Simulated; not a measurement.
Values are calculated unless marked as measured or tabulated.
All-electron atom: As V in [Ar] 3d10 4s0.75 4d0.25 (fractional occupations, a model configuration). Level of theory: Dirac Kohn-Sham, PBE, spin-unpolarised, spherical densities, point nucleus; open shells fill j = l - 1/2 first (a radial shooting solver on a logarithmic mesh with Libxc functionals).

Radial electron density D(r) = 4 pi r^2 rho(r):

```
   r/bohr * D(r) (the largest magnitude, 47.5, reaches the edge; | marks zero)
  0.00229 | *
 0.002624 | *
 0.003006 |  *
 0.003444 |   *
 0.003946 |    *
 0.004557 |     *
 0.005221 |       *
 0.005981 |         *
 0.006853 |           *
 0.007851 |              *
 0.008995 |                 *
  0.01031 |                    *
  0.01181 |                        *
  0.01353 |                            *
   0.0155 |                                *
  0.01775 |                                    *
  0.02034 |                                        *
   0.0233 |                                           *
   0.0267 |                                             *
  0.03059 |                                              *
  0.03505 |                                              *
  0.04047 |                                            *
  0.04637 |                                          *
  0.05312 |                                        *
  0.06086 |                                      *
  0.06973 |                                     *
  0.07989 |                                       *
  0.09153 |                                          *
   0.1049 |                                               *
   0.1201 |                                                   *
   0.1376 |                                                      *
   0.1577 |                                                     *
   0.1807 |                                                 *
    0.207 |                                          *
   0.2371 |                                   *
   0.2717 |                             *
   0.3113 |                           *
   0.3595 |                             *
   0.4118 |                                *
   0.4718 |                                  *
   0.5406 |                                  *
   0.6193 |                              *
   0.7096 |                        *
   0.8129 |                 *
   0.9314 |           *
    1.067 |      *
    1.222 |   *
    1.401 |  *
    1.605 | *
    1.838 |*
    2.106 |*
    2.413 *
    2.765 *
    3.193 *
    3.658 *
    4.191 *
    4.801 *
    5.501 *
    6.302 *
```

D(r) has 3 maxima, at r = 0.0318, 0.143, 0.495 bohr, and minima at 0.0670, 0.311 bohr, inside which lie 2.09, 10.99 electrons.

Cost: the run behind this took 0.13 s of wall time on one thread (processor not recorded).
